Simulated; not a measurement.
Values are calculated unless marked as measured or tabulated.
All-electron atom: Ba3+ in [Kr] 4d10 5s2 5p5 (the NIST ground configuration). Code: a radial shooting solver on a logarithmic mesh with Libxc functionals. Model: Dirac Kohn-Sham, BLYP, spin-unpolarised, spherical densities, point nucleus; open shells fill j = l - 1/2 first.

Normalised radial functions P(r) = r R(r) (large component), r in bohr:

r,4p1/2
0.003138,0.0190
0.004152,0.0282
0.005494,0.0424
0.007269,0.0638
0.009618,0.0959
0.01273,0.1425
0.01684,0.2074
0.02228,0.2921
0.02948,0.3908
0.03869,0.4816
0.05119,0.5307
0.06774,0.4742
0.08962,0.2520
0.1186,-0.1395
0.1569,-0.5762
0.2076,-0.7920
0.2747,-0.5202
0.3634,0.2329
0.4809,1.0503
0.6363,1.3919
0.8419,1.1128
1.105,0.5943
1.462,0.2010
1.935,0.0405
2.56,0.0043
3.387,0.0002
4.481,0.0000
5.929,0.0000

4p1/2: eigenvalue -216.78 eV, 2 radial nodes at r = 0.108, 0.337 bohr, <r> = 0.697 bohr, 90 % of the charge inside 1.01 bohr.

Cost: the calculation behind this took 0.18 s on one thread (processor not recorded).
